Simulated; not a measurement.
Reactions of C₃H₁₀SSi (`C[SiH2]C(C)S`).

Calculated with an electronic-structure code (gas phase, PBE0-D4/def2-TZVP geometries, no zero-point term in ΔE). CBS: MP2 limit from def2 TZ/QZ plus the TZ coupled-cluster correction, frozen cores. This one scheme is used for every species, atoms too. Functionals use def2-TZVPP. No spin–orbit coupling; open shells (•) take unrestricted orbitals. Spin–orbit coupling would lower the free atoms: a little for C, S, Si. Each species was taken in one conformer, which may not be the lowest.

```
                                                                reaction  CCSD(T)/CBS(def2) (kJ/mol)
                                `C[SiH2]C(C)S` → 3 C• + 10 H• + S• + Si•                        5372
                             `C[SiH2]C(C)S` + H–F → `C[SiH2]C(F)S` + CH₄                          49
                     `C[SiH2]C(C)S` + silanol → `C[SiH2]O[SiH3]` + `CCS`                        -118
                     `C[SiH2]C(C)S` + `NB(O)F` → `C[SiH2]OB(N)F` + `CCS`                           ?
`C[SiH2]C(C)S` + silicon tetrafluoride → `C[SiH2][Si](F)(F)F` + `CC(F)S`                           ?
                                 `C[SiH2]C(C)S` + H₂ → `CC[SiH2]C` + H₂S                         -64
                                           `C[SiH2]C(C)S` → `CCC[SiH2]S`                           ?
                 `C[SiH2]C(C)S` + `COB(N)F` → `C[SiH2]OB(N)F` + `CC(C)S`                        -169
         `C[SiH2]C(C)S` + `S[SiH](Cl)Cl` → `C[SiH2]S[SiH](Cl)Cl` + `CCS`                         -79
                                 `C[SiH2]C(C)S` + H₂ → `CCS` + `C[SiH3]`                         -25
```

(1) Fill in the missing values. (Estimate.)

Largest T1 diagnostic: 0.012, for `C[SiH2][Si](F)(F)F`.

Answers

(1) The calculation gave: `C[SiH2]C(C)S` + `NB(O)F` → `C[SiH2]OB(N)F` + `CCS`: -111.5 kJ/mol; `C[SiH2]C(C)S` + silicon tetrafluoride → `C[SiH2][Si](F)(F)F` + `CC(F)S`: +220.5 kJ/mol; `C[SiH2]C(C)S` → `CCC[SiH2]S`: -67.5 kJ/mol.

Wall times of runs on species here (2 to 15 atoms): PBE0-D4/def2-TZVPP single point (21 runs), 0.05 to 7 s each on 2 to 4 threads, plus one NVIDIA H100 GPU for 4 of the runs; PBE0-D4/def2-TZVP vibrational analysis (16 runs), 0.15 s to 6.1 min each on 2 to 4 threads. They ran on various AMD EPYC, Arm Neoverse and Intel Xeon processors (where recorded). Some hosts and some GPUs were shared with other jobs. The program was a development build.
